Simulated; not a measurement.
The numbers below are computed, except where a source is named.
Removal energies from the neptunium ion Np4+, [Rn] 5f3, by Delta-SCF beside the eigenvalue of the level emptied. Level of theory: scalar-relativistic Kohn-Sham, PBE, spin-polarised, spherical densities, finite nucleus; Fermi nuclear charge, rms radius of each element as measured or else 0.836 A^(1/3) + 0.57 fm (a radial shooting solver on a logarithmic mesh with Libxc functionals). Open shells are filled with parallel spins first.

5f: final configuration [Rn] 5f2; Delta-SCF (eV) 50.043; -eigenvalue (eV) 42.320
6p: final configuration [Hg] 5f3 6p5; Delta-SCF (eV) 64.743; -eigenvalue (eV) 58.769
6s: final configuration [Xe] 4f14 5d10 5f3 6s1 6p6; Delta-SCF (eV) 92.697; -eigenvalue (eV) 85.842
5d: final configuration [Xe] 4f14 5d9 5f3 6s2 6p6; Delta-SCF (eV) 151.99; -eigenvalue (eV) 142.56

Cost: 5 timed runs behind this needed 0.41 to 0.42 s of wall time each (median 0.41 s), on one thread (processor not recorded).
